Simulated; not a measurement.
One group Y is varied and pulled off as a radical: adamantane-like cage (HSn)3(YSn)S6. Gas-phase values, no solvent. Each species was relaxed from one start; no search for lower structures was made at this level. In the def2 sets, heavy atoms carry core potentials. Strings in code marks are SMILES.

Method: the program with CAM-B3LYP-D3(BJ)/def2-SVP // PBE0-D3(BJ)/def2-SVP. All candidates: neutral, multiplicity 1.

The HOMO comes out as -8.00 eV. The LUMO comes out as -0.89 eV. The HOMO–LUMO gap comes out as 7.12 eV.

### Question
Which member has these values?
A. adamantane-like cage (HSn)3(methylSn)S6
B. adamantane-like cage (HSn)3(allylSn)S6
C. adamantane-like cage (HSn)3(isopropylSn)S6
D. adamantane-like cage (HSn)3(benzylSn)S6

### Answer
D, adamantane-like cage (HSn)3(benzylSn)S6. The others give adamantane-like cage (HSn)3(methylSn)S6: -8.60 eV, -0.84 eV, 7.76 eV; adamantane-like cage (HSn)3(isopropylSn)S6: -8.55 eV, -0.82 eV, 7.74 eV; adamantane-like cage (HSn)3(allylSn)S6: -8.39 eV, -0.89 eV, 7.50 eV
